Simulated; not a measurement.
Reactions of C₅H₁₂O, SMILES `CCCCCO`.

Computed with an electronic-structure code on PBE0-D4/def2-TZVP structures; ΔE is electronic, products minus reactants. CCSD(T)/CBS is the MP2 limit (def2-TZVPP, def2-QZVPP) plus CCSD(T) − MP2 in def2-TZVPP, frozen cores. This one scheme is used for every species. Functionals use def2-TZVPP. B3LYP here is the variant with VWN-RPA as its local correlation; programs differ in this. Triplets are unrestricted, without spin–orbit coupling. Elements past krypton have def2 core potentials. For Ge, Se, Sn outer-core shells are correlated without core-valence functions, which leaves a few kJ/mol of doubt a bond. Scalar relativity is left out up to krypton. Each species was taken in one conformer, which may not be the lowest.

```tsv
reaction	HF/CBS(def2) (kcal/mol)	CCSD/CBS(def2) (kcal/mol)	B3LYP-D4 (kcal/mol)	ωB97X-V (kcal/mol)	CCSD(T)/CBS(def2) (kcal/mol)
`CCCCCO` + `[CH3][SnH]([OH])[F]` → `CC[O][SnH]([CH3])[F]` + `CCCO`	7.6	10.1	8.2	9.2	10.2
`CCCCCO` + H₂ → `CCCC` + CH₃OH	-18.2	-12.9	-12.8	-11.9	-11.7
`CCCCCO` + `[OH][GeH2][SeH]` → `C[O][GeH2][SeH]` + `CCCCO`	9.7	12.4	10.6	11.4	12.4
`CCCCCO` → `[CH2]` (triplet) + `CCCCO`	67.6	101.0	101.6	106.2	103.7
`CCCCCO` + H₂ → `CCCCO` + CH₄	-21.9	-17.5	-17.5	-16.8	-16.5
`CCCCCO` + H₂ → `CCCCC` + H₂O	-27.2	-26.6	-24.2	-23.7	-25.8
`CCCCCO` + `CCCCCS` → `CCCCCSCCCCC` + H₂O	-2.8	-10.5	-9.3	-9.1	-11.8
`CCCCCO` → `CC(C)CCO`	-0.2	-1.4	-1.3	-1.4	-1.7
`CCCCCO` + CH₃OH → `COCCO` + `CCC`	1.2	4.7	2.7	3.2	4.9
`CCCCCO` → `CCCOCC`	4.1	7.1	5.2	5.8	7.1
```

Largest T1 diagnostic: 0.013, for `[CH3][SnH]([OH])[F]`.

Wall-clock times of runs on species here (2 to 33 atoms): PBE0-D4/def2-TZVPP single point (20 runs), 0.05 to 9 s each on 2 to 11 threads, plus one NVIDIA H100 GPU for 7 of the runs; PBE0-D4/def2-TZVP vibrational analysis (11 runs), 0.15 s to 3.7 min each on 2 to 4 threads. They ran on AMD EPYC 7R13 or Arm Neoverse V1 (where recorded). Some hosts and some GPUs were shared with other jobs. The program was a development build.
